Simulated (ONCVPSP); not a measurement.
Ge (Z = 32): ONCV pseudisation with LDA (Perdew-Zunger), non-relativistic reference atom.

Ge (Z = 32), optimised norm-conserving Vanderbilt (ONCV), made with ONCVPSP 4.0.1 (LDA (Perdew-Zunger), non-relativistic). Core [Ar], reference 3d10 4s1.5 4p2.5. Waves: 4s: rc 1.35 bohr, ncon 4, nbas 8, qcut 5.6 1/bohr, 3 projectors, debl 2.8 Ha; 4p: rc 1.80 bohr, ncon 4, nbas 7, qcut 4.3 1/bohr, 2 projectors, debl 2.8 Ha; 3d: rc 0.65 bohr, ncon 5, nbas 8, qcut 16.7 1/bohr, 1 projector. Local part: polynomial inside 0.45 bohr (lpopt 5, dvloc0 4 Ha). Core correction: Teter function, fcfact 3.5, rcfact 1.5.

All-electron outer shells of the reference configuration (LDA (Perdew-Zunger), non-relativistic, ld1.x):

```tsv
shell	level (eV)	outermost node (bohr)	outermost maximum (bohr)
3s	-163.07	0.26	0.55
3p	-114.99	0.23	0.55
3d	-31.23	–	0.50
4s	-12.08	0.78	1.75
4p	-4.42	0.83	2.19
```

Is a potential produced?

No. ONCVPSP 4.0.1 stopped with "optimize: ERROR ps0norm > uunorm, code will stop": the continuity conditions at rc already need more norm inside rc than the all-electron wave has, so norm conservation cannot be met. It happened in the s channel.

Time and hardware: the ONCVPSP run behind this lasted 0.35 s of wall time on one thread (processor not recorded).
